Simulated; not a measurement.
H6Al2O4, singlet, at the geometry of the source list; CCSD(T)/STO-3G.

Here is a job for the program.
Input:
```yaml
crystal:
  periodic: [false, false, false]
  atoms:
    - {symbol: Al, position_ang: [1.26630000, -0.06190000, -0.02220000]}
    - {symbol: Al, position_ang: [-1.27150000, 0.06080000, 0.02700000]}
    - {symbol: H, position_ang: [-0.05730000, 1.22750000, 0.02390000]}
    - {symbol: O, position_ang: [2.01580000, -0.00290000, 1.43080000]}
    - {symbol: H, position_ang: [2.37770000, 0.03930000, 2.30090000]}
    - {symbol: O, position_ang: [1.95360000, 0.01740000, -1.50510000]}
    - {symbol: H, position_ang: [2.25900000, 0.03590000, -2.39800000]}
    - {symbol: H, position_ang: [0.05300000, -1.22380000, -0.00660000]}
    - {symbol: O, position_ang: [-1.97770000, -0.03540000, 1.49980000]}
    - {symbol: H, position_ang: [-2.26760000, -0.07650000, 2.39730000]}
    - {symbol: O, position_ang: [-2.01000000, 0.01600000, -1.43230000]}
    - {symbol: H, position_ang: [-2.34130000, 0.00360000, -2.31550000]}
basis:
  gaussian:
    orbitals: STO-3G
magnetization: {spin_polarized: false}
correlation: {method: ccsd_t}
```

Problem. Write the output that the program gives for this input, abridged.

Solution. 
```
Functional definition: HF
556 factors; integrals over basis functions are off by at most 7.1e-5 eV
mean field evaluation 1: about -21134.5466 eV, gradient 4.2e1 eV
mean field evaluation 2: about -21134.6221 eV, gradient 4.2e1 eV
mean field evaluation 4: about -21140.1457 eV, gradient 1.2e0 eV
mean field evaluation 8: about -21140.1494 eV, gradient 1.3e-4 eV
mean field -21140.14935081 eV, -776.8861593345 hartree, gradient 2.0e-6 eV, S^2 0.000000; 0 other end points of the search recorded, 0 dependent functions left out
14 core orbitals not correlated
reference -21140.14935081 eV, -776.8861593345 hartree; 18, 18 occupied and 12, 12 virtual orbitals, 556 factors
second order -4.52813546 eV of doubles, -0.00000000 eV of singles
cycle   1  -5.13350166 eV  change   -6.1e-1 eV  update   1.0e-1
cycle   2  -5.50060880 eV  change   -3.7e-1 eV  update   2.8e-2
cycle   3  -5.57923018 eV  change   -7.9e-2 eV  update   1.4e-2
cycle   4  -5.57774545 eV  change    1.5e-3 eV  update   2.7e-3
cycle   5  -5.57626112 eV  change    1.5e-3 eV  update   1.1e-3
cycle   6  -5.57632693 eV  change   -6.6e-5 eV  update   3.2e-4
cycle   7  -5.57636132 eV  change   -3.4e-5 eV  update   1.3e-4
cycle   8  -5.57632366 eV  change    3.8e-5 eV  update   5.7e-5
cycle   9  -5.57633171 eV  change   -8.1e-6 eV  update   1.9e-5
perturbative correction -0.20269738 eV, -0.0074489914 hartree
Total energy: -21145.92837991 eV, -777.0985347365 hartree
```
